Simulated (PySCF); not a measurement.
# Ions at one geometry of [La(CN)2]+

PySCF 2.14.0, RKS PBE0, La def2-SVP with ECP46, C def2-SVP, N def2-SVP; non-relativistic Hamiltonian with scalar-relativistic core potentials where named; density fitting; no spin-orbit coupling; singlets restricted, open shells unrestricted. The geometry is relaxed for charge +1, singlet, vacuum:

```xyz
5

La    0.0000    0.0000   -0.6482
C     1.9684    0.0000    0.7047
N     2.9773    0.0000    1.2938
C    -1.9684    0.0000    0.7047
N    -2.9773    0.0000    1.2938
```

Energies count from the relaxed state; an electron taken off or put on is at rest in vacuum. Charges and spins are Mulliken's.

| state | energy (eV) | spin squared | charge on La1 (e) | spin on La1 (e) | dipole about the centre of mass (D) |
| --- | --- | --- | --- | --- | --- |
| charge +1, singlet, vacuum | 0.00 | 0.00 | 1.62 | 0.00 | 8.76 |
| charge 0, doublet, vacuum | -6.39 | 0.75 | 0.91 | 0.98 | 8.35 |

Task: What does the state charge +2, doublet, vacuum give?

Result: energy (eV) 15.75, spin squared 0.77, charge on La1 (e) 1.91, spin on La1 (e) 0.00, dipole about the centre of mass (D) 3.92.

With an electron taken off (doublet) the charges change, summed by element, by La +0.29 e, C +0.29 e, N +0.41 e. The vertical ionisation energy is 15.75 eV, against −ε(HOMO) = 13.80 eV of the relaxed state. The level lies 2.0 eV too high, as is usual for semilocal functionals and global hybrids, which keep a self-interaction error.

With an electron put on (doublet) the charges change, summed by element, by La -0.71 e, C -0.02 e, N -0.27 e. The vertical electron affinity is 6.39 eV, against −ε(LUMO) = 8.29 eV of the relaxed state.

Open shells may have lower solutions than those found. Hard to converge, so the more doubtful: charge +2, doublet, vacuum.

Time and hardware: 4 timed runs behind this (inputs of 5 atoms) took 1.9 to 26 s of wall time each, on 2 threads of Arm Neoverse V2. The hosts were shared with other jobs.
